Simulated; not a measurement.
Species: Cm60+. Configuration: [Kr].

Method: scalar-relativistic Kohn-Sham, exchange-only LDA, spin-polarised, spherical densities, point nucleus; computed with a radial shooting solver on a logarithmic mesh with Libxc functionals.

Energy parts (hartree):
part                   energy
total             -28263.0356
kinetic            34516.0111
electron-nucleus  -67284.1902
Hartree             4850.8723
exchange            -345.7288

Orbitals (lengths in bohr, moments of r in powers of bohr):
| orbital | occ. | eigenvalue (hartree) | <r> |
|---|---|---|---|
| 1s | 2 | -4866.276 | 0.01278 |
| 2s | 2 | -1029.619 | 0.05360 |
| 2p | 6 | -864.9318 | 0.05059 |
| 3s | 2 | -354.3936 | 0.1368 |
| 3p | 6 | -308.7030 | 0.1413 |
| 3d | 10 | -273.2951 | 0.1281 |
| 4s | 2 | -169.1900 | 0.2728 |
| 4p | 6 | -152.2818 | 0.2869 |
| 4d | 0 | -138.1964 | 0.2836 |
| 5s | 0 | -98.59576 | 0.4606 |

The highest occupied level is 4p at -4143.8 eV. The density falls to 0.001 e/bohr^3 at r = 0.76 bohr.

The calculation behind this took 0.26 s (wall time) on one thread (processor not recorded).
